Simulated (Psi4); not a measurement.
BeF₂, charge -1, doublet, geometry from GFN2-xTB (such geometries of metal compounds can be far from the true shape) (a state made from the parent by changing its charge; the spin is typed, not shown lowest) (a gas-phase anion, which may not be bound at this level).

Psi4 was given this input:
```
memory 2 GB

molecule {
-1 2
  Be   -0.26584289    0.31847142   -0.60610142
  F     1.28442678   -0.09003241   -0.41288386
  F    -1.16627438   -0.05151045    0.68226227
}

set basis 6-311++g**
set reference uks

energy('tpss')
print_variables()
```

Task: Predict the total energy from TPSS/6-311++G** run with Psi4.

Result: -214.660861 Ha

Task: Predict the number of basis functions from TPSS/6-311++G**.

Result: 66

A gas-phase anion may not be bound at this level; its values then depend on the basis.

These values belong to the state on which the SCF converged, which isn't shown to be the lowest.
